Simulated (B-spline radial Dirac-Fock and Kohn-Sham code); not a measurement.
# Core and valence levels of Cm⁷⁸⁺

System: curium as Cm⁷⁸⁺, configuration [Ne] 3s2 3p6; nuclear rms radius 5.8153 fm (A = 247).

Method: Dirac-Fock energy differences between relaxed states, corrected for Breit and QED terms. Computed with a B-spline atomic structure program. The model has no electron correlation. Energies are counted from the vacuum level.

All terms are in eV, carry their sign (relaxation lowers the binding energy) and add up to the binding energy; ⟨r⟩ is the mean radius of the orbital in the initial state.

| subshell | −ε (Koopmans) | relaxation | Breit | QED | binding energy | ⟨r⟩ (bohr) |
| --- | --- | --- | --- | --- | --- | --- |
| K (1s) | 136234.8 | -42.99 | -559.88 | -299.09 | ? | 0.013 |
| L1 (2s) | 31538.9 | -9.61 | -70.72 | -51.98 | 31406.5 | 0.052 |
| L2 (2p1/2) | 30726.3 | -13.31 | -113.59 | -5.58 | 30593.9 | 0.042 |
| L3 (2p3/2) | 25905.6 | -9.30 | -56.29 | -7.45 | 25832.6 | 0.053 |
| M1 (3s) | 12386.9 | -1.21 | -17.13 | -13.81 | 12354.8 | 0.131 |
| M2 (3p1/2) | 12056.5 | -1.60 | -27.88 | -2.12 | 12024.9 | 0.122 |
| M3 (3p3/2) | 10771.7 | -1.11 | -13.78 | -2.54 | 10754.3 | 0.138 |

Question: Which binding energy belongs in the row of K (1s)?

Answer: 135332.9 eV, the sum of the terms in that row (to rounding).

For the deepest level, K (1s), the Breit terms make up -0.414 % of the binding energy, QED -0.221 % and orbital relaxation -0.032 %.

Spin-orbit splittings: 2p 4761.2 eV, 3p 1270.6 eV.

Going to the tabulated ground configuration of the next ion removes an electron from M3 (3p3/2), computed at 10754.3 eV. NIST lists 10760 ± 120 eV as the ionisation energy of this species (theoretical), +5.72 eV from the computed value, within the stated uncertainty.
